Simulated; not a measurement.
Reactions of CH5ClOSi, SMILES `C[SiH](O)Cl`.

Calculated with an electronic-structure code (gas phase, PBE0-D4/def2-TZVP geometries, no zero-point term in ΔE). CCSD(T)/CBS is the MP2 limit (def2-TZVPP, def2-QZVPP) plus CCSD(T) − MP2 in def2-TZVPP, frozen cores. This one scheme is used for every species. Double bonds are as drawn, so ΔE can hold a change between cis and trans. Functionals use def2-TZVPP. B3LYP here is the variant with VWN-RPA as its local correlation; programs differ in this. For Ge outer-core shells are correlated without core-valence functions, which leaves a few kJ/mol of doubt a bond. Scalar relativity is left out up to krypton. Each species was taken in one conformer, which may not be the lowest.

```
                                                                              reaction  B3LYP-D4 (kJ/mol)  MP2/CBS(def2) (kJ/mol)
                                                          `C[SiH](O)Cl` → `O[SiH2]CCl`                186                     195
                             `C[SiH](O)Cl` + `BB[SiH2]C` → `B[SiH](C)Cl` + `C[SiH2]BO`                  6                       7
`C[SiH](O)Cl` + `O[Si@@H](Cl)[Si@@H](O)Cl` → `C[Si@@H](O)[Si@H](O)Cl` + `O[SiH](Cl)Cl`                 13                      12
                    `C[SiH](O)Cl` + `OC1([SiH3])CC1` → `C[Si](O)([SiH3])Cl` + `OC1CC1`                 -6                       5
                                                `C[SiH](O)Cl` + H₂ → `C[SiH2]Cl` + H₂O                 87                      91
                                                        `C[SiH](O)Cl` → HCl + `C[Si]O`                290                     319
           `C[SiH](O)Cl` + `O[SiH2][GeH2][F]` → `O[SiH2][SiH](O)Cl` + `[CH3][GeH2][F]`                 34                      33
                            `C[SiH](O)Cl` + `N/C(O)=C\F` → `C[Si](N)(O)Cl` + `O/C=C\F`               -114                    -123
                                          `C[SiH](O)Cl` + CH₃OH → `CO[SiH](O)Cl` + CH₄               -119                    -117
            `C[SiH](O)Cl` + `C=C[SiH2]O[SiH2]F` → `C[Si](O)(F)Cl` + `C=C[SiH2]O[SiH3]`                 -7                      -3
```

(1) Give the CCSD(T)/CBS values in the same order. (Estimate.)

Largest T1 diagnostic: 0.014, for `C[Si]O`.

Results:

(1) The calculation gave: 188, 4, 12, -2, 85, 299, 32, -119, -115, -5 kJ/mol.

Wall-clock times of runs on species here (2 to 13 atoms): PBE0-D4/def2-TZVPP single point (28 runs), 0.05 to 8.5 s each on 2 to 4 threads, plus one NVIDIA H100 GPU for 3 of the runs; CCSD(T)/def2-QZVPP single point (8 runs), 0.15 s to 3.9 min each on 2 to 3 threads, plus one NVIDIA H100 GPU for 3 of the runs; PBE0-D4/def2-TZVP relaxation (28 runs), 0.15 s to 1.8 min each on 2 to 4 threads, plus one NVIDIA H100 GPU for 4 of the runs; PBE0-D4/def2-TZVP vibrational analysis (21 runs), 0.15 s to 3.6 min each on 2 to 4 threads, plus one NVIDIA H100 GPU for one of the runs. They ran on various AMD EPYC, Arm Neoverse and Intel Xeon processors (where recorded). Some hosts and some GPUs were shared, so the times are rough. The program was a development build.
